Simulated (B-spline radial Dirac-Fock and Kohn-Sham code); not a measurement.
# Energy-loss ionisation edge O2 (5p1/2) of Am

System: the Am atom in the configuration [Rn] 5f7 7s2. Level of theory: the first Born approximation with generalised oscillator strengths from a Dirac-Hartree-Slater potential (longitudinal and transverse terms; continuum final states only, so no white lines or fine structure); a B-spline atomic structure program. The edge is taken at 298.0 eV (tabulated value).

Input file task.json (cfg lists n, l and occupation; rrms is the nuclear radius in fm):

```json
{"items": [{
  "Z": 95,
  "q": 0,
  "cfg": [[1, 0, 2], [2, 0, 2], [2, 1, 6], [3, 0, 2], [3, 1, 6], [3, 2, 10], [4, 0, 2], [4, 1, 6], [4, 2, 10], [4, 3, 14], [5, 0, 2], [5, 1, 6], [5, 2, 10], [5, 3, 7], [6, 0, 2], [6, 1, 6], [7, 0, 2]],
  "A": 243,
  "rrms": 5.9048,
  "do": "eels",
  "beams": [[60, 5], [60, 10], [60, 50], [80, 100], [100, 5], [100, 20], [100, 100], [120, 10], [120, 20], [120, 100], [200, 10], [200, 20], [200, 100], [300, 10]],
  "edges": {"O2": 298.0}
}]}
```

Run with: `python xray2_run.py task.json out`

Partial cross sections σ(β, Δ) in barn, integrated over a window Δ above the edge and up to the collection semi-angle β, for parallel illumination:

| E₀ (kV) | β (mrad) | Δ = 25 eV | Δ = 50 eV | Δ = 100 eV | Δ = 200 eV | Δ = 300 eV |
| --- | --- | --- | --- | --- | --- | --- |
| 60 | 5 | 190 | 312 | 452 | 565 | 610 |
| 60 | 10 | 368 | 616 | 906 | 1150 | 1260 |
| 60 | 50 | 1350 | 2440 | 3950 | 5430 | 5980 |
| 80 | 100 | 1330 | 2480 | 4290 | 6620 | 7780 |
| 100 | 5 | 198 | 329 | 482 | 613 | 667 |
| 100 | 20 | 583 | 1010 | 1520 | 1980 | 2160 |
| 100 | 100 | ? | ? | ? | ? | ? |
| 120 | 10 | 332 | 561 | 834 | 1070 | 1180 |
| 120 | 20 | 562 | 976 | 1490 | 1940 | 2120 |
| 120 | 100 | 1000 | 1860 | 3230 | 5000 | 5890 |
| 200 | 10 | 315 | 536 | 803 | 1040 | 1140 |
| 200 | 20 | 520 | 919 | 1440 | 1910 | 2090 |
| 200 | 100 | 734 | 1370 | 2360 | 3640 | 4290 |
| 300 | 10 | 315 | 541 | 818 | 1060 | 1170 |

Q: Give the row for 100 kV and 100 mrad.

A: 1130 b for 25 eV, 2110 b for 50 eV, 3660 b for 100 eV, 5660 b for 200 eV, 6670 b for 300 eV.

Values without a named source are computed, but for edge energies of neutral atoms, which are taken from tables.
